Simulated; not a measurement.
Reactions of CH8SSiSn, SMILES `[SiH3][CH2][SnH2][SH]`.

Program: an electronic-structure code. Geometries: PBE0-D4/def2-TZVP. ΔE: electronic, gas phase. CCSD(T)/CBS adds triple-zeta CCSD(T) − MP2 to the extrapolated MP2 energy (def2 sets, frozen cores). This one scheme is used for every species, atoms too. Open shells (•) are unrestricted, without spin–orbit coupling. Spin–orbit coupling would lower the free atoms: a little for C, S, Si; strongly for Sn. Elements past krypton have def2 core potentials. Bonds to Sn are less sure, by a few kJ/mol each and by 10 to 20 or more in all where they break to atoms, as the def2 sets lack core-valence functions. Each species was taken in one conformer, which may not be the lowest.

```json
{"reaction": "`[SiH3][CH2][SnH2][SH]` + H–F → `F[CH2][SnH2][SH]` + SiH₄", "HF/CBS(def2) (kJ/mol)": "93", "CCSD(T)/CBS(def2) (kJ/mol)": "128"}
{"reaction": "`[SiH3][CH2][SnH2][SH]` → C• + 8 H• + S• + Si• + Sn•", "HF/CBS(def2) (kJ/mol)": "2657", "CCSD(T)/CBS(def2) (kJ/mol)": "3612"}
{"reaction": "`[SiH3][CH2][SnH2][SH]` + H–F → `FC[SiH3]` + `[SH][SnH3]`", "HF/CBS(def2) (kJ/mol)": "75", "CCSD(T)/CBS(def2) (kJ/mol)": "122"}
{"reaction": "`[SiH3][CH2][SnH2][SH]` + PH₃ → `[PH2][SnH2][SH]` + `C[SiH3]`", "HF/CBS(def2) (kJ/mol)": "-52", "CCSD(T)/CBS(def2) (kJ/mol)": "-43"}
{"reaction": "`[SiH3][CH2][SnH2][SH]` → `[CH2]` (triplet) + `[SiH3][SnH2][SH]`", "HF/CBS(def2) (kJ/mol)": "287", "CCSD(T)/CBS(def2) (kJ/mol)": "444"}
{"reaction": "`[SiH3][CH2][SnH2][SH]` + HCl → `[SiH3][CH2][SnH2][Cl]` + H₂S", "HF/CBS(def2) (kJ/mol)": "-50", "CCSD(T)/CBS(def2) (kJ/mol)": "-33"}
{"reaction": "`[SiH3][CH2][SnH2][SH]` + CH₃OH → `C[O][SnH2][SH]` + `C[SiH3]`", "HF/CBS(def2) (kJ/mol)": "-39", "CCSD(T)/CBS(def2) (kJ/mol)": "-23"}
{"reaction": "`[SiH3][CH2][SnH2][SH]` + H₂S → `[SH][SnH2][SH]` + `C[SiH3]`", "HF/CBS(def2) (kJ/mol)": "-85", "CCSD(T)/CBS(def2) (kJ/mol)": "-67"}
{"reaction": "`[SiH3][CH2][SnH2][SH]` + H₂ → `[SH][SnH3]` + `C[SiH3]`", "HF/CBS(def2) (kJ/mol)": "-61", "CCSD(T)/CBS(def2) (kJ/mol)": "-19"}
{"reaction": "`[SiH3][CH2][SnH2][SH]` + `C1C[SiH2]1` → `[SiH3]C[SiH]1CC1` + `[SH][SnH3]`", "HF/CBS(def2) (kJ/mol)": "-18", "CCSD(T)/CBS(def2) (kJ/mol)": "-5"}
```

Largest T1 diagnostic: 0.013, for `C[O][SnH2][SH]`.

Wall times of runs on species here (2 to 15 atoms): PBE0-D4/def2-TZVP relaxation (20 runs), 0.15 to 76 s each on 2 to 4 threads, plus one NVIDIA H100 GPU for one of the runs; PBE0-D4/def2-TZVP vibrational analysis (16 runs), 0.15 s to 5.4 min each on 2 to 4 threads. They ran on various AMD EPYC, Arm Neoverse and Intel Xeon processors (where recorded). Some hosts and some GPUs were shared, so the times are rough. The program was a development build.
